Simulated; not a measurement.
`CCC(F)Cl` + `C=[CH][ZnH]` → `C=[CH][Zn][CH3]` + `CC(F)Cl`  (formal exchange of groups at a C–C bond)

Computed with an electronic-structure code on PBE0-D4/def2-TZVP structures; ΔE is electronic, products minus reactants. CCSD(T)/CBS adds triple-zeta CCSD(T) − MP2 to the extrapolated MP2 energy (def2 sets, frozen cores). DFT in def2-TZVPP. B3LYP here is the variant with VWN-RPA as its local correlation; programs differ in this. Scalar relativity is left out up to krypton. One conformer a species, not always the lowest.

(1) Is it downhill or uphill in electronic energy at CCSD(T)/CBS, and by how much? (Best estimate.)

(2) What do these levels give: PBE-D4, BLYP-D4, B3LYP-D4, ωB97X-V, B2PLYP, r2SCAN, B3LYP, r2SCANh, MP2/def2-SVP, CCSD/def2-TZVPP, HF/def2-QZVPP, MP2/CBS(def2)? (Best estimate.)

Largest T1 diagnostic among the species: 0.015.

Answers

(1) The calculation gave: Downhill: ΔE = -30.8 kJ/mol.

(2) The calculation gave: PBE-D4 -30.3, BLYP-D4 -29.5, B3LYP-D4 -27.6, ωB97X-V -24.6, B2PLYP -31.4, r2SCAN -30.5, B3LYP -31.6, r2SCANh -29.6, MP2/def2-SVP -23.9, CCSD/def2-TZVPP -26.2, HF/def2-QZVPP -18.3, MP2/CBS(def2) -36.4 kJ/mol.

From BLYP to BHLYP (50 % exact exchange), in def2-TZVPP and without D4, ΔE moves by +9.1 kJ/mol. The D4 term adds +4.0 kJ/mol with B3LYP and +2.2 kJ/mol with PBE0; it sums over pairs of atoms, weighted by their polarisabilities, and B3LYP, whose exchange is more repulsive, gets the larger term.

Wall times of runs on species here (7 to 11 atoms): BLYP-D4/def2-TZVPP single point (4 runs), 1.6 to 3.1 s each; B3LYP-D4/def2-TZVPP single point (4 runs), 3.2 to 7 s each; PBE0-D4/def2-TZVP relaxation (4 runs), 17 to 34 s each; CCSD(T)/def2-TZVPP single point (2 runs), 43 s to 4.4 min each. They ran on 2 to 4 threads of various Arm Neoverse processors (where recorded). Some hosts were shared, and the program was a development build.
